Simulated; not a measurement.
Values are calculated unless marked as measured or tabulated.
No2+, 100 electrons, occupied as [Rn] 5f14. Code: a radial shooting solver on a logarithmic mesh with Libxc functionals. Model: Dirac Kohn-Sham, PBE, spin-unpolarised, spherical densities, finite nucleus; Fermi nuclear charge, rms radius 5.9 fm (estimated from 0.836 A^(1/3) + 0.57 fm).

Normalised radial functions P(r) = r R(r) (large component), r in bohr:

```
   r/bohr * 6p1/2, o 6p3/2 (the largest magnitude, 0.961, reaches the edge; | marks zero, & curves that meet)
 0.002142                             o*
  0.00288                             o*
 0.003872                             |o*
 0.005205                             |o*
 0.006943                             |o *
 0.009334                             | o *
  0.01255                             |  o *
  0.01687                             |   o *
  0.02268                             |    &
   0.0305                             |   *o
  0.04068                             |* o
  0.05469                         *   o
  0.07353                      *  o   |
  0.09886                       &     |
   0.1329                          o  |*
   0.1787                             |   o    *
   0.2383                             |        &
   0.3204                          *  |  o
   0.4308              *     o        |
   0.5792                 o  *        |
   0.7787                             |o          *
    1.039                             |                 o        *
    1.396                             |                         o*
    1.877                             |               *    o
    2.524                             |      *    o
    3.394                             | * o
    4.563                             *o
```

6p1/2: eigenvalue -53.736 eV, 4 radial nodes at r = 0.0434, 0.130, 0.300, 0.662 bohr, <r> = 1.35 bohr, 90 % of the charge inside 1.95 bohr. 6p3/2: eigenvalue -37.146 eV, 4 radial nodes at r = 0.0547, 0.153, 0.345, 0.763 bohr, <r> = 1.63 bohr, 90 % of the charge inside 2.38 bohr.

Time and hardware: the calculation behind this took 0.19 s (wall time) on one thread (processor not recorded).
